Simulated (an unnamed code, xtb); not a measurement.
Pulling on the In1–H2 bond in ClFHIn (SMILES [F][InH][Cl]) (multiplicity 1 held, fragments rigid). Energies count from the point at 1.694 Å.
Geometry at that point (charge 0, multiplicity 1):
```xyz
4

In    -0.0947    -0.4182     0.2022
H     -1.0212    -1.8132     0.4545
F      1.5781    -0.1126     1.1639
Cl    -0.5023     1.3717    -1.2258
```

```csv
level,energy at R = 5.419 Å (eV),cost
GFN2-xTB,2.737,-
R-HF/def2-SVP,6.825,-
U-HF/def2-SVP,2.277,-
R-MP2/def2-SVP,3.837,-
U-MP2/def2-SVP,2.810,-
R-SCS-MP2/def2-SVP,3.318,-
U-SCS-MP2/def2-SVP,2.921,-
R-CCSD/def2-SVP,3.366,-
U-CCSD/def2-SVP,2.956,-
R-CCSD(T)/def2-SVP,2.715,-
U-CCSD(T)/def2-SVP,2.950,-
R-CCSDT/def2-SVP,3.001,-
R-CCSDT(Q)/def2-SVP,2.946,-
"CASSCF(2,2)/def2-SVP",2.761,-
"SC-NEVPT2 on CASSCF(2,2)/def2-SVP",2.832,×1
"FIC-NEVPT4(SD) on CASSCF(2,2)/def2-SVP",2.965,×1
"FIC-MRCISD on CASSCF(2,2)/def2-SVP",2.967,-
"FIC-MRCISD+Q on CASSCF(2,2)/def2-SVP",2.996,×1
```

The rows run from 2.277 (U-HF/def2-SVP) to 6.825 eV (R-HF/def2-SVP). In def2-SVP the value moves U-HF 2.277, U-MP2 2.810, U-CCSD 2.956, U-CCSD(T) 2.950, a shift of 0.672 from U-HF to U-CCSD(T). With the bond this far stretched, R-CCSD ends too high (3.366 eV) and R-CCSD(T) too low (2.715 eV), against 2.967 eV from FIC-MRCISD: this is a failure of these methods on a closed-shell reference, not the bond's true energy.

Restricted levels (R-, RO-) in cc, def2 and unpolarised 6-31G sets keep to the state of the molecule at rest. U- levels take the lowest unrestricted solution at each point, which mixes spins at long bonds. Active spaces are followed from a long bond inwards. Levels need not reach the same state.

Correlated levels freeze the cores. Filled d and f shells under p-block atoms count as core.

Doubts at one or more of the structures used: a restricted determinant that unrestricted orbitals would lower (R-HF/def2-SVP, R-MP2/def2-SVP, R-SCS-MP2/def2-SVP, R-CCSD/def2-SVP, R-CCSD(T)/def2-SVP, R-CCSDT/def2-SVP, R-CCSDT(Q)/def2-SVP); a spin-contaminated determinant (U-HF/def2-SVP, U-MP2/def2-SVP, U-SCS-MP2/def2-SVP, U-CCSD/def2-SVP, U-CCSD(T)/def2-SVP); other coupled-cluster roots lie near (R-CCSD/def2-SVP, R-CCSD(T)/def2-SVP, R-CCSDT/def2-SVP, R-CCSDT(Q)/def2-SVP).

Codes used: unnamed code (Gaussian orbitals); xtb for the GFN methods. Each number belongs to the level named beside it. In def2 rows elements past Kr take small-core potentials, without spin–orbit coupling. The GFN methods have no spin term and hold the electronic entropy of 300 K.

Costs are rough ratios of core time to FIC-NEVPT4(SD) on CASSCF(2,2)/def2-SVP (about 3 s over the structures, on one shared machine); a dash marks a level with no comparable run of its own.

The unnamed code is an electronic-structure program.
